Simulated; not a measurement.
The structure below was handed to an optimiser as a first guess. C2H9NSi (intended: SMILES CCN[SiH3]), torsions set: C1-C2-N3-Si4 = 180 deg, H5-C1-C2-N3 = 120 deg, C2-N3-Si4-H11 = 180 deg.

```xyz
13

C     -1.9224     0.4645    -0.1832
C     -0.4933     0.0319    -0.4890
N      0.3497     0.2154     0.6940
Si     2.0326    -0.2977     0.3226
H     -2.2252     1.2888    -0.8634
H     -2.6122    -0.3933    -0.3297
H     -2.0018     0.8109     0.8692
H     -0.4993    -1.0365    -0.8044
H     -0.1159     0.6560    -1.3300
H      0.0056    -0.4286     1.4432
H      2.8735    -0.1109     1.5141
H      2.5650     0.5164    -0.7805
H      2.0439    -1.7170    -0.0629
```
Charge 0, spin multiplicity 1.

Calculation: PBE/def2-TZVP, restricted.

After 19 energy evaluations the energy has fallen by 8.33 kcal/mol and the intended bonds are there. The end point (C1): minimum. The set torsions now read -155, 179, 176°.

Final geometry:
```xyz
13

C     -1.8935     0.5830    -0.1685
C     -0.5770    -0.0720    -0.5758
N      0.3331    -0.2193     0.5591
Si     2.0536    -0.3232     0.3886
H     -2.5611     0.6956    -1.0356
H     -2.4209    -0.0298     0.5794
H     -1.7158     1.5748     0.2707
H     -0.7870    -1.0404    -1.0729
H     -0.0720     0.5556    -1.3294
H     -0.0859    -0.7260     1.3366
H      2.6308    -0.3625     1.7671
H      2.5279     0.8862    -0.3552
H      2.5681    -1.5221    -0.3642
```

Bonds are judged by distance (1.2 times the sum of covalent radii, 1.32 for bridging hydrogen, 1.5 where pieces are held stiffly; atoms across a flat four-ring of two O, N, S or halogen bridges, and doubly bridged s-block atoms, are not joined).
